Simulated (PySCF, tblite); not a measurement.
Isomers of C6H9NO2Si, one GFN2-xTB conformer each. Single-point energies are computed at PBE0/pcSseg-1 (PySCF, gas phase, no added dispersion term), electronic only.

Problem. Rank them by PBE0/pcSseg-1 energy, lowest first (kcal/mol).
A. `[O:1]=[C:2]([CH2:3][O:4][SiH3:5])[n:6]1[cH:7][cH:8][cH:9][cH:10]1` with O1–C2–C3–O4 129°, C2–C3–O4–Si5 -158°, O1–C2–N6–C7 -4°
B. `[H]/[N:4]=[C:3](\[C:2]#[CH:1])[C:5](=[CH2:6])[O:7][SiH2:8][O:9][CH3:10]` with C2–C3–C5–C6 -1°, C3–C5–O7–Si8 0°, C5–O7–Si8–O9 180°, O7–Si8–O9–C10 180°
C. `[CH3:1][CH2:2][O:3]/[CH:4]=[CH:5]/[Si@@H:6]([C:7]#[N:8])[CH:9]=[O:10]` with C1–C2–O3–C4 178°, C2–O3–C4–C5 0°, C4–C5–Si6–C7 -128°, C5–Si6–C9–O10 24°
D. `[CH3:1]/[CH:2]=[C:3](\[C:4]#[N:5])[O:6][SiH2:7][C:8]([CH3:9])=[O:10]` with C2–C3–O6–Si7 -7°, C3–O6–Si7–C8 -179°, O6–Si7–C8–C9 -5°
E. `[H]/[N:10]=[CH:9]/[C:7]([O:6][Si@H:3]([C:2]#[CH:1])[O:4][CH3:5])=[CH2:8]` with C2–Si3–O4–C5 58°, C2–Si3–O6–C7 -62°, Si3–O6–C7–C8 -176°, O6–C7–C9–N10 -178°
F. `[H]/[N:6]=[CH:5]\[C:4](=[CH:3]\[C:2]#[CH:1])[O:7][SiH2:8][O:9][CH3:10]` with C3–C4–C5–N6 180°, C3–C4–O7–Si8 5°, C4–O7–Si8–O9 177°, O7–Si8–O9–C10 180°
G. `[CH3:1][CH2:2][Si@@H:3]1[C:4](=[O:5])[CH:6]=[C:7]1[NH:8][CH:9]=[O:10]` with C1–C2–Si3–C4 39°, C6–C7–N8–C9 179°, C7–N8–C9–O10 0°
H. `[N:1]#[C:2][CH2:3][C@H:4]1[CH2:5][SiH2:6][CH2:7][C:8](=[O:9])[O:10]1` with C2–C3–C4–C5 64°, C3–C4–C5–Si6 176°, C4–C5–Si6–C7 -8°, C5–Si6–C7–C8 -44°, Si6–C7–C8–O9 -123°
I. `[CH3:1][O:2][CH2:3]/[CH:4]=[CH:5]/[Si@@H:6]([C:7]#[N:8])[CH:9]=[O:10]` with C1–O2–C3–C4 68°, O2–C3–C4–C5 -140°, C4–C5–Si6–C7 -1°, C5–Si6–C9–O10 105°
J. `[CH2:1]=[N:2][C:3]1=[CH:4][CH2:5][O:6][SiH2:7][C:8](=[O:9])[CH2:10]1` with C1–N2–C3–C4 -53°, C3–C4–C5–O6 55°, C4–C5–O6–Si7 0°, C5–O6–Si7–C8 -53°, O6–Si7–C8–O9 -162°
K. `[CH2:1]=[N:2][C:3]1=[CH:4][CH2:5][O:6][C:7](=[O:8])[SiH2:9][CH2:10]1` with C1–N2–C3–C4 52°, C3–C4–C5–O6 -88°, C4–C5–O6–C7 70°, C5–O6–C7–O8 -179°, O6–C7–Si9–C10 -22°

Solution. A (0.0), H (1.1), G (11.2), D (19.6), J (28.3), K (33.2), E (36.5), C (36.9), F (39.2), B (39.4), I (50.2).

As drawn, the lowest has an aromatic ring, a C(=O)–N unit and an Si–O bond, which the highest lacks; the highest has a C≡N group, an Si–C bond and a C=C bond outside aromatic rings, which the lowest lacks. Neighbours under 2.5 kcal/mol apart (O=C(CO[SiH3])n1cccc1 and N#CC[C@H]1C[SiH2]CC(=O)O1; [H]/N=C/C(=C)O[Si@H](C#C)OC and CCO/C=C/[Si@@H](C#N)C=O; CCO/C=C/[Si@@H](C#N)C=O and [H]/N=C\C(=C\C#C)O[SiH2]OC; [H]/N=C\C(=C\C#C)O[SiH2]OC and [H]/N=C(\C#C)C(=C)O[SiH2]OC) can change places with a better method, another conformer or zero-point energy. GFN2-xTB itself gives, in the same order: 0.0, 48.3, 73.3, 51.1, 45.1, 69.3, 57.0, 111.0, 41.9, 41.7, 122.6. Both levels put the same isomer lowest; measured from each level's own lowest isomer, the values differ by up to 74.1 kcal/mol (CCO/C=C/[Si@@H](C#N)C=O: 111.0 against 36.9).

Problem. Which frontier levels, dipoles and rotational constants go with these structures?

Solution. 
| SMILES | HOMO (eV, PBE0/pcSseg-1) | LUMO (eV) | dipole (D) | A, B, C (MHz) |
| --- | --- | --- | --- | --- |
| O=C(CO[SiH3])n1cccc1 | -6.60 | -1.17 | 2.69 | 2146, 695.3, 550.7 |
| N#CC[C@H]1C[SiH2]CC(=O)O1 | -8.01 | -0.19 | 2.08 | 1986, 745.0, 581.7 |
| CC[Si@@H]1C(=O)C=C1NC=O | -6.18 | -1.56 | 5.43 | 1533, 983.6, 735.5 |
| C/C=C(\C#N)O[SiH2]C(C)=O | -7.12 | -1.44 | 3.15 | 2259, 569.1, 460.8 |
| C=NC1=CCO[SiH2]C(=O)C1 | -6.52 | -1.59 | 4.38 | 1621, 1021, 708.2 |
| C=NC1=CCOC(=O)[SiH2]C1 | -6.99 | -1.46 | 5.67 | 2010, 806.5, 677.5 |
| [H]/N=C/C(=C)O[Si@H](C#C)OC | -6.75 | -1.32 | 3.51 | 1828, 710.0, 550.5 |
| CCO/C=C/[Si@@H](C#N)C=O | -7.35 | -1.99 | 3.59 | 1748, 512.9, 419.7 |
| [H]/N=C\C(=C\C#C)O[SiH2]OC | -6.88 | -1.82 | 3.83 | 1315, 863.3, 526.2 |
| [H]/N=C(\C#C)C(=C)O[SiH2]OC | -6.99 | -2.16 | 3.61 | 3479, 569.9, 494.1 |
| COC/C=C/[Si@@H](C#N)C=O | -7.41 | -2.14 | 3.30 | 1790, 495.1, 420.7 |

Problem. What happens when harmonic zero-point energies from GFN2-xTB frequencies are added?

Solution. 
```tsv
SMILES	ZPE (kcal/mol)	electronic (kcal/mol)	with ZPE (kcal/mol)
O=C(CO[SiH3])n1cccc1	85.3	0.0	0.0
N#CC[C@H]1C[SiH2]CC(=O)O1	86.6	1.1	2.5
CC[Si@@H]1C(=O)C=C1NC=O	87.3	11.2	13.2
C/C=C(\C#N)O[SiH2]C(C)=O	84.2	19.6	18.5
C=NC1=CCO[SiH2]C(=O)C1	85.8	28.3	28.8
C=NC1=CCOC(=O)[SiH2]C1	85.8	33.2	33.6
[H]/N=C/C(=C)O[Si@H](C#C)OC	85.1	36.5	36.2
CCO/C=C/[Si@@H](C#N)C=O	85.2	36.9	36.8
[H]/N=C\C(=C\C#C)O[SiH2]OC	84.1	39.2	38.0
[H]/N=C(\C#C)C(=C)O[SiH2]OC	84.4	39.4	38.5
COC/C=C/[Si@@H](C#N)C=O	84.5	50.2	49.4
```

The zero-point energies span 3.2 kcal/mol. The order is unchanged.

Wall time of the runs with 19 atoms in the input: PBE0/pcSseg-1 NMR shielding in PySCF (11 runs), 36 s to 2.3 min each. They ran on one thread of various Arm Neoverse and Intel Xeon processors. Each time covers all that its run computed. The hosts were shared with other jobs, which can slow a run.
